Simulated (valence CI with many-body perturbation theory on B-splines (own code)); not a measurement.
# Rn⁴⁺: electric-dipole lines

Method: configuration interaction combined with many-body perturbation theory (CI+MBPT): four valence electrons over a frozen Dirac-Fock core [Xe] 4f14 5d10, radial functions for each j: 11 s, 11 p, 10 d, 8 f, 5 g, 2 h, with the one-electron correlation potential Σ1 (screened to all orders), the two-electron term Σ2, the three-electron term Σ3, Breit, model QED; selected single and double excitations, second order for the rest, scaled by the run's own slope (own B-spline code, finite nucleus).

No measured levels were compared; by estimate levels hold to about 250 cm⁻¹ or 0.2 % of their energy and the worst to 1 %, as in measured heavy ions of charge 2 to 7; those with d or f electrons hold less well. Among the levels kept, up to 280 cm⁻¹ of a level comes from second order outside the variational space, and about a tenth of that is noise between levels of different J, which matters for small intervals. The list stops below the first excitations out of the core.

Lines 251 to 300 of 374 in falling wavelength, among levels below 34.258 eV, chosen from the strongest by gf and those to the six lowest levels. Wavelengths and rates use the calculated energies, so an error of 400 cm⁻¹ moves a line at 1214 Å by 0.49 % and its rate by three times that or more. Electric multipoles are in the length gauge, E1 and E2 with the static RPA response of the core. Weak lines are less certain than strong ones. Lines between different terms over intervals too small for the method are left out, as are lines whose strength nearly cancels. The highest levels of a list are the least certain.

Levels are named by their leading jj configuration (3d3/2^4 stands for four electrons in 3d with j = 3/2), which in mixed levels can hold well under half, so a name can repeat and another be missing. Letters in brackets count levels of one name in rising energy.

| λ vac (Å) | Upper | Lower | A (s⁻¹) | S (a.u.) |
| --- | --- | --- | --- | --- |
| 1214 | (6s^2 6p3/2 7p1/2) J=1 | (6s^2 6p1/2 7s) J=0 [a] | 1.50e+07 | 3.99e-02 |
| 1208 | (5f7/2 6s^2 6p3/2) J=2 | (6s^2 6p1/2 6d3/2) J=2 | 3.64e+07 | 1.58e-01 |
| 1206 | (6s^2 6p3/2 7p1/2) J=1 | (6s^2 6p1/2 6d5/2) J=2 | 9.71e+07 | 2.52e-01 |
| 1202 | (6s 6p1/2^2 6d3/2) J=1 | (6s^2 6p1/2 7s) J=1 | 1.92e+06 | 4.94e-03 |
| 1198 | (6s^2 6p3/2 7p1/2) J=2 | (6s^2 6p1/2 6d5/2) J=3 | 1.09e+08 | 4.61e-01 |
| 1197 | (6s^2 6p3/2 7p1/2) J=2 | (6s^2 6p1/2 6d5/2) J=2 | 7.21e+07 | 3.05e-01 |
| 1180 | (6s 6p1/2^2 6d3/2) J=2 | (6s^2 6p1/2 7s) J=1 | 6.51e+06 | 2.64e-02 |
| 1176 | (6s^2 6p3/2 7p1/2) J=1 | (6s^2 6p1/2 6d3/2) J=1 | 8.42e+06 | 2.03e-02 |
| 1170 | (6s 6p1/2 6p3/2^2) J=2 [a] | (6s^2 6p3/2^2) J=2 | 7.24e+06 | 2.86e-02 |
| 1169 | (6s^2 6p1/2 7p3/2) J=1 | (6s 6p1/2^2 6p3/2) J=1 | 4.02e+07 | 9.53e-02 |
| 1169 | (6s 6p1/2^2 6d3/2) J=1 | (6s^2 6p1/2 7s) J=0 [a] | 2.63e+04 | 6.21e-05 |
| 1168 | (5f7/2 6s^2 6p3/2) J=2 | (6s 6p1/2 6p3/2^2) J=2 [a] | 6.48e+06 | 2.55e-02 |
| 1168 | (6s^2 6p3/2 7p1/2) J=2 | (6s^2 6p1/2 6d3/2) J=1 | 4.43e+07 | 1.74e-01 |
| 1167 | (6s^2 6p1/2 7p3/2) J=2 | (6s 6p1/2^2 6p3/2) J=1 | 1.06e+06 | 4.15e-03 |
| 1161 | (6s 6p1/2^2 6d3/2) J=1 | (6s^2 6p1/2 6d5/2) J=2 | 7.20e+06 | 1.67e-02 |
| 1140 | (6s 6p1/2^2 6d3/2) J=2 | (6s^2 6p1/2 6d5/2) J=3 | 1.10e+07 | 4.01e-02 |
| 1140 | (6s 6p1/2^2 6d3/2) J=2 | (6s^2 6p1/2 6d5/2) J=2 | 3.12e+04 | 1.14e-04 |
| 1133 | (6s 6p1/2^2 6d3/2) J=1 | (6s^2 6p1/2 6d3/2) J=1 | 2.38e+06 | 5.13e-03 |
| 1132 | (6s^2 6p1/2 6d3/2) J=2 | (6s^2 6p3/2^2) J=2 | 4.54e+05 | 1.63e-03 |
| 1128 | (6s^2 6p1/2 7p1/2) J=1 | (6s 6p1/2^2 6p3/2) J=2 | 4.30e+06 | 9.16e-03 |
| 1117 | (5f5/2 6s^2 6p3/2) J=2 | (6s 6p1/2^2 6p3/2) J=1 | 1.06e+06 | 3.65e-03 |
| 1115 | (6s^2 6p1/2 6d3/2) J=1 | (6s^2 6p3/2^2) J=0 | 1.42e+07 | 2.91e-02 |
| 1113 | (6s 6p1/2^2 6d3/2) J=2 | (6s^2 6p1/2 6d3/2) J=1 | 6.43e+07 | 2.19e-01 |
| 1087 | (5f5/2 6s^2 6p3/2) J=1 | (6s 6p1/2^2 6p3/2) J=1 | 2.96e+05 | 5.63e-04 |
| 1066 | (6s 6p1/2 6p3/2^2) J=3 | (6s^2 6p3/2^2) J=2 | 5.34e+07 | 2.24e-01 |
| 1066 | (6s 6p1/2^2 6p3/2) J=2 | (6s^2 6p1/2 6p3/2) J=2 | 9.15e+07 | 2.73e-01 |
| 1055 | (6s^2 6p1/2 7s) J=1 | (6s^2 6p3/2^2) J=0 | 8.05e+05 | 1.40e-03 |
| 1046 | (6s^2 6p3/2 7p1/2) J=2 | (6s 6p1/2 6p3/2^2) J=3 | 7.35e+05 | 2.07e-03 |
| 1007 | (6s 6p1/2^2 6p3/2) J=2 | (6s^2 6p1/2 6p3/2) J=1 | 1.06e+08 | 2.68e-01 |
| 1006 | (5f7/2 6s^2 6p3/2) J=2 | (6s 6p1/2^2 6p3/2) J=1 | 6.40e+06 | 1.61e-02 |
| 1002 | (6s 6p1/2^2 6d3/2) J=2 | (6s 6p1/2 6p3/2^2) J=3 | 5.46e+05 | 1.35e-03 |
| 1001 | (5f5/2 6s^2 6p3/2) J=3 | (6s 6p1/2^2 6p3/2) J=2 | 3.26e+06 | 1.13e-02 |
| 996.0 | (6s 6p1/2 6p3/2^2) J=1 [a] | (6s^2 6p3/2^2) J=0 | 6.47e+07 | 9.46e-02 |
| 995.3 | (6s^2 6p3/2 7p1/2) J=1 | (6s^2 6p1/2 6d3/2) J=2 | 4.42e+06 | 6.45e-03 |
| 989.4 | (6s^2 6p3/2 7p1/2) J=2 | (6s^2 6p1/2 6d3/2) J=2 | 1.46e+07 | 3.49e-02 |
| 974.1 | (6s^2 6p1/2 7p3/2) J=1 | (6s 6p1/2^2 6p3/2) J=2 | 1.49e+08 | 2.04e-01 |
| 972.4 | (6s^2 6p1/2 7p3/2) J=2 | (6s 6p1/2^2 6p3/2) J=2 | 1.17e+07 | 2.65e-02 |
| 967.8 | (6s^2 6p3/2 7p1/2) J=1 | (6s 6p1/2 6p3/2^2) J=2 [a] | 1.59e+07 | 2.13e-02 |
| 964.5 | (6s 6p1/2^2 6d3/2) J=1 | (6s^2 6p1/2 6d3/2) J=2 | 2.79e+08 | 3.70e-01 |
| 963.8 | (6s^2 6p1/2 6d3/2) J=1 | (6s^2 6p3/2^2) J=2 | 2.90e+05 | 3.84e-04 |
| 962.2 | (6s^2 6p3/2 7p1/2) J=2 | (6s 6p1/2 6p3/2^2) J=2 [a] | 6.54e+06 | 1.44e-02 |
| 949.9 | (6s 6p1/2^2 6d3/2) J=2 | (6s^2 6p1/2 6d3/2) J=2 | 1.85e+08 | 3.91e-01 |
| 949.7 | (5f7/2 6s^2 6p3/2) J=3 | (6s 6p1/2^2 6p3/2) J=2 | 9.94e+06 | 2.94e-02 |
| 944.7 | (6s^2 6p1/2 6d5/2) J=2 | (6s^2 6p3/2^2) J=2 | 1.98e+06 | 4.12e-03 |
| 944.1 | (6s^2 6p1/2 6d5/2) J=3 | (6s^2 6p3/2^2) J=2 | 4.55e+07 | 1.32e-01 |
| 938.6 | (6s 6p1/2^2 6d3/2) J=1 | (6s 6p1/2 6p3/2^2) J=2 [a] | 1.53e+05 | 1.88e-04 |
| 937.1 | (5f5/2 6s^2 6p3/2) J=2 | (6s 6p1/2^2 6p3/2) J=2 | 3.70e+06 | 7.50e-03 |
| 924.8 | (6s 6p1/2^2 6d3/2) J=2 | (6s 6p1/2 6p3/2^2) J=2 [a] | 1.07e+07 | 2.08e-02 |
| 918.7 | (6s^2 6p1/2 7s) J=1 | (6s^2 6p3/2^2) J=2 | 8.39e+05 | 9.63e-04 |
| 916.5 | (5f5/2 6s^2 6p3/2) J=1 | (6s 6p1/2^2 6p3/2) J=2 | 4.23e+05 | 4.82e-04 |

The calculation behind this took 3.7 min (wall time) on one thread of Intel Xeon at 2.3 GHz. The host was shared, so the time is rough.
